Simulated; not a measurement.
Two structures of C2H10AlN, closed shell, reached by relaxing down either side of one saddle point (PBE0-D4/def2-TZVP). Energies are electronic, without zero-point energy. Basis: def2-TZVPP and def2-QZVPP; cores frozen in the correlated methods. Extrapolation: Hartree–Fock as exp(−7.88 √X), correlation as X^−2.97. First:

| atom | x (Å) | y (Å) | z (Å) |
| --- | --- | --- | --- |
| Al1 | 0.4127 | 0.5088 | -0.0147 |
| H2 | 0.7834 | 2.0036 | 0.4625 |
| C3 | -0.2096 | 0.2905 | -1.8787 |
| C4 | 1.4417 | -0.9724 | 0.7959 |
| H5 | -1.2312 | 0.4474 | 2.0077 |
| N6 | -1.3793 | 0.3357 | 1.0101 |
| H7 | 0.6277 | 0.3733 | -2.5805 |
| H8 | -0.9369 | 1.0531 | -2.1797 |
| H9 | -0.6666 | -0.6893 | -2.0613 |
| H10 | 1.5668 | -0.8644 | 1.8794 |
| H11 | 2.4522 | -1.0198 | 0.3751 |
| H12 | 0.9877 | -1.9537 | 0.6140 |
| H13 | -2.0310 | 1.0540 | 0.7119 |
| H14 | -1.8175 | -0.5669 | 0.8580 |

Second:

```xyz
14
angstrom
Al -0.2375 -0.3061 -0.0260
H 0.9570 2.1883 0.6406
C -0.2979 0.3156 -1.8774
C 1.3252 -1.1672 0.7702
H 0.3047 2.1248 1.0038
N -1.7093 -0.1596 0.9583
H 0.5971 0.8887 -2.1390
H -1.1671 0.9475 -2.0795
H -0.3412 -0.5283 -2.5744
H 1.2488 -1.2515 1.8577
H 2.2457 -0.6201 0.5436
H 1.4602 -2.1798 0.3751
H -2.5821 0.2279 0.6385
H -1.8035 -0.4804 1.9082
```

(1) Which bonds change from the first to the second?

(2) Give the saddle point's structure and its height above each. (To be estimated.)

T1 diagnostic: at most 0.011.

Results:

(1) C₂H₇Al ([CH3][AlH][CH3]) + NH₃ → C₂H₈AlN ([CH3][Al]([CH3])[NH2]) + H₂; bonds formed: H2–H5; dative contacts that become bonds: Al1–N6; bonds broken: Al1–H2, H5–N6.

(2) The calculation gives: 122.4 kJ/mol above the first and 95.7 kJ/mol above the second (CCSD(T) at an estimated basis limit (MP2 extrapolated from triple and quadruple zeta, plus CCSD(T) − MP2 in triple zeta)).
Al1  (0.097, 0.071, -0.020)
H2  (0.283, 1.705, 0.782)
C3  (-0.191, 0.382, -1.926)
C4  (1.445, -1.118, 0.744)
H5  (-0.592, 1.305, 1.095)
N6  (-1.483, 0.236, 1.043)
H7  (0.732, 0.690, -2.429)
H8  (-0.938, 1.159, -2.115)
H9  (-0.536, -0.530, -2.427)
H10  (1.511, -1.030, 1.833)
H11  (2.442, -0.911, 0.341)
H12  (1.220, -2.166, 0.515)
H13  (-2.385, 0.460, 0.646)
H14  (-1.605, -0.254, 1.918)
(Å)

The step is the kind of exchange with an N–H group that builds nitride films in atomic layer and chemical vapour deposition.

Labels in which every atom is bracketed show which atoms are joined, not bond orders.

For scale, one of the runs: CCSD(T)/def2-TZVPP, 275 basis functions, launched by `dft run in.yaml --threads 4 --pin off --events-out ev --progress --plain --max-ram 9574MiB`. The run took 2.8 min on 4 CPU threads of an Arm Neoverse V1 (shared host), with 7.4 GiB of host memory at its peak.
